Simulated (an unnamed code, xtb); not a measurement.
One start relaxed at several levels (xtb for GFN2-xTB, else the unnamed code in def2-TZVP; the unnamed code runs restricted): SiGeCl4, start arrangement: direct bond, ends eclipsed.

```xyz
6

Si    -0.3616    -0.7664    -0.8067
Ge     0.3523     0.7468     0.7860
Cl    -0.7880    -0.1070    -2.7866
Cl    -0.5933    -2.8211    -0.2954
Cl     0.5938     2.8883     0.2531
Cl     0.7968     0.0595     2.8497
```
Charge 0, spin multiplicity 1.

The start has about C2v symmetry, which a relaxation tends to keep; saddle points are then followed down their imaginary modes, and whether a run stops on one can hang on numerical noise. Bonds are judged by distance (1.2 times the sum of covalent radii, 1.32 for bridging hydrogen, 1.5 where pieces are held stiffly; atoms across a flat four-ring of two O, N, S or halogen bridges, and doubly bridged s-block atoms, are not joined).

```csv
level,first stationary point,lowering from it (kcal/mol),final structure,point group,Cl–Ge bonds (Å),Cl–Si bonds (Å),Ge–Si bonds (Å),lowest mode (cm⁻¹),"rough cost (core-s, shared machine)"
GFN2-xTB,very flat minimum (lowest mode 16 cm⁻¹; its symmetry is not resolved),0.0,"network as at the start; three-dimensional, 5 bonds (4 Cl with 1 neighbour, 1 Ge with 3 neighbours, 1 Si with 3 neighbours) Cl[Si](Cl)=[Ge]([Cl])[Cl]",Cs,2.171,2.030,2.624,16,-…
PBE-D3(BJ),"first-order saddle, 268i cm⁻¹",31.3,"network as at the start; three-dimensional, 5 bonds (4 Cl with 1 neighbour, 1 Ge with 3 neighbours, 1 Si with 3 neighbours) Cl[Si](Cl)=[Ge]([Cl])[Cl]",Cs,2.197,2.074,2.530,26,300
```

GFN2-xTB: Another start of this set ends 1.75 kcal/mol lower at this level (Cl[Si]1[Cl]->[Ge]([Cl])<-[Cl]1; Cs).
GFN2-xTB: The run left the plane of its flat start without a push: numerical noise or an electronic solution of lower symmetry broke it.
PBE-D3(BJ): Another start of this set ends 13.1 kcal/mol lower at this level ([Cl][Ge][Si](Cl)(Cl)Cl; Cs).
